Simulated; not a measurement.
A set of 12 reactions (substitution), with CCSD(T)/CBS values in kJ/mol:

```tsv
reaction	ΔE
`C=C(F)C(F)(F)F` + `OC(F)F` → `FC(F)OC(F)(F)F` + `C=CF`	29.3
`O=[CH][SnH2][OH]` + `C#CCO` → `C#CCOC=O` + `[OH][SnH3]`	-61.5
`CBBN` + `[NH]=[Ta]([F])([F])[F]` → `C[N]=[Ta]([F])([F])[F]` + `BBN`	59.9
`C[CH2][Al]([OH])[OH]` + `O[Si](O)(O)O` → `CCO[Si](O)(O)O` + `[OH][AlH][OH]`	72.3
`B[CH]([GaH2])CO` + `BS` → `BSCO` + `B[CH2][GaH2]`	50.6
`CO[Si](C)(N)O` + `C#C[SeH]` → `C#C[Se]C` + `CO[SiH](N)O`	41.9
`O[CH2][AlH][Cl]` + H₂S → `OCS` + `[AlH2][Cl]`	28.4
`CO[SiH](Cl)Cl` + `NC(N)O` → `COC(N)N` + `O[SiH](Cl)Cl`	-11.0
`BC[SiH2]CC` + `FB[SeH]` → `CC[Se]BF` + `BC[SiH3]`	29.4
`COC(O)C=N` + HCl → `N=CCl` + `COCO`	40.4
`FCS` + H₂Te → `SC[TeH]` + H–F	-53.4
`C[O][Sn]([CH3])([F])[S]C` + `[SH][GaH2]` → `C[S][GaH2]` + `C[O][Sn]([CH3])([F])[SH]`	0.5
```

Gas-phase electronic energies from the program, PBE0-D4/def2-TZVP geometries. CCSD(T)/CBS is the MP2 limit (def2-TZVPP, def2-QZVPP) plus CCSD(T) − MP2 in def2-TZVPP, frozen cores. This one scheme is used for every species. Functionals use def2-TZVPP. B3LYP here is the variant with VWN-RPA as its local correlation; programs differ in this. def2 core potentials past Kr. For Ga, Se, Sn, Ta, Te outer-core shells are correlated without core-valence functions, which leaves a few kJ/mol of doubt a bond. Scalar relativity is left out up to krypton. One conformer a species, not always the lowest. Close contacts that the SMILES don't draw, and that count in the energies: O···Ga 2.13 Å in `B[CH]([GaH2])CO`.

(1) Give the mean, mean absolute and largest difference (level minus CCSD(T)/CBS, kJ/mol) for: PBE-D4, PBE0-D4, B3LYP-D4, ωB97X-V, ωB97M-V, PBE, PBE0, B3LYP, HF/def2-TZVPP, SCS-MP2/def2-TZVPP, CCSD/def2-TZVPP, CCSD(T)/def2-TZVPP, MP2/def2-QZVPP, MP2/CBS(def2). (An estimate is asked.)

The largest T1 diagnostic in the set is 0.019, for `[NH]=[Ta]([F])([F])[F]` (customary mark 0.02).

CCSD(T)/CBS is a level of theory with its own doubt, and the functionals carry their triple-zeta basis error, so these figures describe this set and don't rank the functionals.

Answers

(1) The program gave:
| level | mean | mean absolute | largest |
| --- | --- | --- | --- |
| PBE-D4 | -1.1 | 4.8 | 17.2 |
| PBE0-D4 | -0.5 | 4.1 | 15.4 |
| B3LYP-D4 | -1.4 | 5.3 | 19.7 |
| ωB97X-V | -0.7 | 5.5 | 25.0 |
| ωB97M-V | 1.3 | 4.7 | 21.0 |
| PBE | -1.6 | 6.4 | 23.7 |
| PBE0 | -1.0 | 5.0 | 21.1 |
| B3LYP | -2.1 | 7.3 | 30.7 |
| HF/def2-TZVPP | -4.6 | 11.3 | 38.9 |
| SCS-MP2/def2-TZVPP | -2.8 | 4.2 | -9.8 |
| CCSD/def2-TZVPP | 0.2 | 3.3 | 14.6 |
| CCSD(T)/def2-TZVPP | -0.1 | 3.1 | 10.6 |
| MP2/def2-QZVPP | -1.8 | 3.3 | -12.6 |
| MP2/CBS(def2) | -1.7 | 3.4 | -16.8 |

Wall-clock times of runs on species here (2 to 16 atoms): PBE-D4/def2-TZVPP single point (48 runs), 0.2 to 5.5 s each on 2 to 4 threads, plus one NVIDIA H100 GPU for 5 of the runs; wB97X-V/def2-TZVPP single point (48 runs), 0.4 to 16 s each on 2 to 4 threads, plus one NVIDIA H100 GPU for 5 of the runs; MP2/def2-QZVPP single point (34 runs), 4.3 to 49 s each on 2 to 4 threads, plus one NVIDIA H100 GPU for 7 of the runs; PBE0-D4/def2-TZVP vibrational analysis (35 runs), 1.2 s to 4.2 min each on 2 to 4 threads, plus one NVIDIA H100 GPU for one of the runs. They ran on various AMD EPYC, Arm Neoverse and Intel Xeon processors (where recorded). Some hosts and some GPUs were shared, so the times are rough. The program was a development build.
